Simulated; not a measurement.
Question: All-electron atom: Pa I in [Rn] 5f2 7s2 7p1 (not the ground configuration). All-electron calculation, Dirac Kohn-Sham, PBE, spin-unpolarised, spherical densities, finite nucleus; open shells fill j = l - 1/2 first; Fermi nuclear charge, rms radius 5.6995 fm. Program: a radial shooting solver on a logarithmic mesh with Libxc functionals. Some entries of the table are withheld. Estimate them.

orbital  occ.  eigenvalue (eV)  r(max) (bohr)
1s1/2       2        -112630.5       0.008290
2s1/2       2        -20950.57        0.04938
2p1/2       2        -20214.23        0.03532
2p3/2       4        -16589.27        0.04413
3s1/2       2        -5269.225         0.1393
3p1/2       2        -4930.163         0.1290
3p3/2       4        -4097.461         0.1465
3d3/2       4              (1)         0.1128
3d5/2       6              (2)         0.1174
4s1/2       2        -1333.374         0.3103
4p1/2       2        -1180.280         0.3062
4p3/2       4        -964.4483         0.3403
4d3/2       4        -718.0220         0.3284
4d5/2       6        -678.1943         0.3382
4f5/2       6        -354.6826         0.2888
4f7/2       8        -344.4168         0.2931
5s1/2       2        -294.5448         0.6477
5p1/2       2              (3)         0.6673
5p3/2       4              (4)         0.7391
5d3/2       4         -98.8372         0.8027
5d5/2       6         -91.4405         0.8266
6s1/2       2         -47.2585          1.387
6p1/2       2              (5)          1.517
6p3/2       4              (6)          1.707
7s1/2       2          -5.1056          3.491
5f5/2       2              (7)          1.104
5f7/2       0              (8)          1.127
7p1/2       1          -2.2845          4.323
7p3/2       0          -1.6081          4.935

Answer: 
(1) 3d3/2 eigenvalue (eV): -3551.054
(2) 3d5/2 eigenvalue (eV): -3381.074
(3) 5p1/2 eigenvalue (eV): -235.5949
(4) 5p3/2 eigenvalue (eV): -185.4195
(5) 6p1/2 eigenvalue (eV): -30.3680
(6) 6p3/2 eigenvalue (eV): -22.1406
(7) 5f5/2 eigenvalue (eV): -4.4378
(8) 5f7/2 eigenvalue (eV): -3.7278

Cost: the run behind this needed 0.23 s of wall time on one thread (processor not recorded).
